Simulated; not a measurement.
C68H66, a nanocrystal cut from cubic diamond. Total charge 0; triplet. Geometry r2SCAN-D4/def2-SVP, that of the neutral singlet; atoms count from 1.

Cartesian coordinates in Å:
```
C -1.558 -3.157 2.086
C -3.304 -1.408 1.960
C -1.696 -1.414 3.887
C -1.200 -3.095 -1.518
C -2.983 -1.310 -1.646
C -1.385 -1.362 0.303
C -1.039 -1.272 -3.260
C 2.010 -3.223 2.346
C 0.247 -1.405 2.264
C 0.408 -3.177 0.418
C 2.409 -3.080 -1.206
C 0.584 -1.324 -1.332
C 2.211 -1.367 0.633
C 2.567 -1.295 -2.912
C 4.164 -1.300 -0.976
C -1.563 0.407 2.133
C -3.376 2.169 1.958
C -3.198 0.433 0.158
C -1.223 0.485 -1.462
C -2.976 2.312 -1.594
C -1.400 2.249 0.373
C -1.072 2.349 -3.175
C 0.087 0.379 4.053
C 2.013 0.427 2.436
C 0.259 2.184 2.309
C 0.403 0.438 0.495
C 2.374 0.483 -1.135
C 0.572 2.287 -1.264
C 2.172 2.221 0.721
C 0.734 0.509 -3.105
C 2.495 2.283 -2.915
C 3.958 0.454 0.840
C -1.211 4.081 -1.364
C 0.407 4.009 0.584
C -0.407 -4.009 -0.584
C 1.211 -4.081 1.364
C -3.958 -0.454 -0.840
C -2.496 -2.283 2.915
C -0.572 -2.287 1.264
C -2.374 -0.483 1.135
C -0.734 -0.509 3.105
C -2.172 -2.221 -0.721
C -0.259 -2.184 -2.309
C -2.013 -0.427 -2.436
C -0.403 -0.438 -0.495
C -0.087 -0.379 -4.053
C 1.073 -2.349 3.175
C 2.976 -2.312 1.594
C 1.223 -0.485 1.462
C 1.400 -2.249 -0.373
C 3.376 -2.169 -1.958
C 1.563 -0.407 -2.133
C 3.198 -0.433 -0.158
C -4.164 1.300 0.976
C -2.567 1.295 2.912
C -0.584 1.324 1.332
C -2.409 3.080 1.206
C -2.211 1.367 -0.633
C -0.247 1.405 -2.264
C -2.010 3.224 -2.346
C -0.408 3.177 -0.418
C 1.039 1.272 3.260
C 2.983 1.310 1.646
C 1.200 3.095 1.518
C 1.385 1.362 -0.303
C 3.304 1.408 -1.960
C 1.558 3.157 -2.086
C 1.696 1.414 -3.887
H -2.162 -3.796 1.427
H -1.018 -3.847 2.749
H -3.897 -2.059 1.302
H -4.038 -0.824 2.531
H -1.135 -2.044 4.597
H -2.373 -0.805 4.508
H -1.782 -3.708 -2.233
H -3.545 -1.943 -2.360
H -1.622 -1.905 -3.956
H 2.586 -3.879 3.025
H 1.887 -3.718 -1.934
H 2.976 -3.770 -0.567
H 2.043 -1.944 -3.628
H 3.249 -0.683 -3.517
H 4.773 -1.929 -0.306
H 4.885 -0.664 -1.515
H -4.076 2.792 2.545
H -3.562 1.738 -2.327
H -3.708 2.922 -1.049
H -1.671 1.775 -3.896
H -0.416 2.986 -3.781
H 0.651 -0.249 4.763
H -0.588 0.992 4.674
H 2.604 -0.188 3.133
H -0.402 2.822 2.916
H 2.875 2.885 0.196
H 3.187 2.932 -3.483
H 4.566 -0.172 1.514
H 4.677 1.095 0.303
H -1.884 4.736 -0.786
H -0.535 4.762 -1.906
H -0.263 4.663 1.166
H 1.088 4.689 0.044
H -1.088 -4.689 -0.044
H 0.263 -4.663 -1.166
H 0.535 -4.762 1.906
H 1.884 -4.736 0.786
H -4.677 -1.095 -0.303
H -4.566 0.172 -1.514
H -3.187 -2.932 3.483
H -2.875 -2.885 -0.196
H 0.402 -2.822 -2.916
H -2.604 0.188 -3.133
H 0.588 -0.992 -4.674
H -0.651 0.249 -4.763
H 0.416 -2.986 3.781
H 1.671 -1.774 3.896
H 3.562 -1.738 2.326
H 3.708 -2.922 1.049
H 4.076 -2.792 -2.545
H -4.885 0.664 1.515
H -4.773 1.929 0.306
H -3.249 0.683 3.517
H -2.043 1.944 3.628
H -1.887 3.718 1.934
H -2.976 3.770 0.567
H -2.586 3.879 -3.025
H 1.622 1.905 3.956
H 3.545 1.943 2.360
H 1.782 3.708 2.233
H 3.897 2.059 -1.302
H 4.038 0.824 -2.531
H 2.162 3.796 -1.427
H 1.018 3.847 -2.749
H 2.373 0.805 -4.508
H 1.135 2.044 -4.597
```

Single mean-field runs in def2-SVP are fitted with def2-universal-jkfit. The highest occupied level of the charge 0 triplet lies above zero (up to 0.44 eV). By energy differences its removal costs 0.51 eV (vertical, to the charge 1 doublet, at PBE0-D4/def2-SVP); self-interaction error and the lack of diffuse functions both raise the level. At PBE0-D4/def2-SVP a singlet of charge 0 lies 6.56 eV below the triplet at the same geometry.

**Question.** Estimate the Mulliken populations of the heavy atoms from the PBE0/def2-SVP orbitals of the program.

**Answer.** 
| atom | charge (e) | spin (α − β) |
| --- | --- | --- |
| C1 | 0.14 | 0.00 |
| C2 | 0.14 | 0.00 |
| C3 | 0.16 | 0.00 |
| C4 | 0.06 | -0.03 |
| C5 | 0.06 | -0.03 |
| C6 | -0.09 | 0.02 |
| C7 | 0.06 | -0.03 |
| C8 | -0.11 | 0.00 |
| C9 | -0.15 | 0.02 |
| C10 | -0.26 | 0.01 |
| C11 | 0.14 | 0.00 |
| C12 | -0.09 | 0.02 |
| C13 | -0.15 | 0.02 |
| C14 | 0.14 | 0.00 |
| C15 | 0.16 | 0.00 |
| C16 | -0.15 | 0.02 |
| C17 | -0.11 | 0.00 |
| C18 | -0.26 | 0.01 |
| C19 | -0.09 | 0.02 |
| C20 | 0.14 | 0.00 |
| C21 | -0.15 | 0.02 |
| C22 | 0.14 | 0.00 |
| C23 | 0.24 | 0.00 |
| C24 | -0.02 | 0.03 |
| C25 | -0.02 | 0.03 |
| C26 | 0.01 | 0.07 |
| C27 | -0.15 | 0.02 |
| C28 | -0.15 | 0.02 |
| C29 | -0.02 | 0.03 |
| C30 | -0.26 | 0.01 |
| C31 | -0.11 | 0.00 |
| C32 | 0.24 | 0.00 |
| C33 | 0.16 | 0.00 |
| C34 | 0.24 | 0.00 |
| C35 | 0.24 | 0.00 |
| C36 | 0.16 | 0.00 |
| C37 | 0.24 | 0.00 |
| C38 | -0.11 | 0.00 |
| C39 | -0.15 | 0.02 |
| C40 | -0.15 | 0.02 |
| C41 | -0.26 | 0.01 |
| C42 | -0.02 | 0.03 |
| C43 | -0.02 | 0.03 |
| C44 | -0.02 | 0.03 |
| C45 | 0.01 | 0.07 |
| C46 | 0.24 | 0.00 |
| C47 | 0.14 | 0.00 |
| C48 | 0.14 | 0.00 |
| C49 | -0.09 | 0.02 |
| C50 | -0.15 | 0.02 |
| C51 | -0.11 | 0.00 |
| C52 | -0.15 | 0.02 |
| C53 | -0.26 | 0.01 |
| C54 | 0.16 | 0.00 |
| C55 | 0.14 | 0.00 |
| C56 | -0.09 | 0.02 |
| C57 | 0.14 | 0.00 |
| C58 | -0.15 | 0.02 |
| C59 | -0.15 | 0.02 |
| C60 | -0.11 | 0.00 |
| C61 | -0.26 | 0.01 |
| C62 | 0.06 | -0.03 |
| C63 | 0.06 | -0.03 |
| C64 | 0.06 | -0.03 |
| C65 | -0.09 | 0.02 |
| C66 | 0.14 | 0.00 |
| C67 | 0.14 | 0.00 |
| C68 | 0.16 | 0.00 |
Mulliken values and Mayer orders depend strongly on the basis.

**Question.** Where does the spin sit?

**Answer.** Summed by element: C 0.63, H 1.37, of 2 unpaired in all. Largest on single atoms: H127 0.09, H128 0.09, H75 0.09.

**Question.** And the Mayer bond orders between bonded heavy atoms (over 0.3, the first 40 of 103)?

**Answer.** C1–C38 1.06 (1.53 Å); C1–C39 1.01 (1.55 Å); C2–C38 1.06 (1.53 Å); C2–C40 1.01 (1.55 Å); C3–C38 1.06 (1.53 Å); C3–C41 1.03 (1.54 Å); C4–C35 1.07 (1.53 Å); C4–C42 1.02 (1.53 Å); C4–C43 1.02 (1.53 Å); C5–C37 1.07 (1.53 Å); C5–C42 1.02 (1.53 Å); C5–C44 1.02 (1.53 Å); C6–C39 0.97 (1.56 Å); C6–C40 0.97 (1.56 Å); C6–C42 0.94 (1.55 Å); C6–C45 0.98 (1.57 Å); C7–C43 1.02 (1.53 Å); C7–C44 1.02 (1.53 Å); C7–C46 1.07 (1.53 Å); C8–C36 1.06 (1.53 Å); C8–C47 1.06 (1.53 Å); C8–C48 1.06 (1.53 Å); C9–C39 0.94 (1.56 Å); C9–C41 0.97 (1.57 Å); C9–C47 1.01 (1.55 Å); C9–C49 0.97 (1.56 Å); C10–C35 1.01 (1.54 Å); C10–C36 1.03 (1.54 Å); C10–C39 0.97 (1.57 Å); C10–C50 0.97 (1.57 Å); C11–C50 1.01 (1.55 Å); C11–C51 1.06 (1.53 Å); C12–C43 0.94 (1.55 Å); C12–C45 0.98 (1.57 Å); C12–C50 0.97 (1.56 Å); C12–C52 0.97 (1.56 Å); C13–C48 1.01 (1.55 Å); C13–C49 0.97 (1.56 Å); C13–C50 0.94 (1.57 Å); C13–C53 0.97 (1.57 Å).
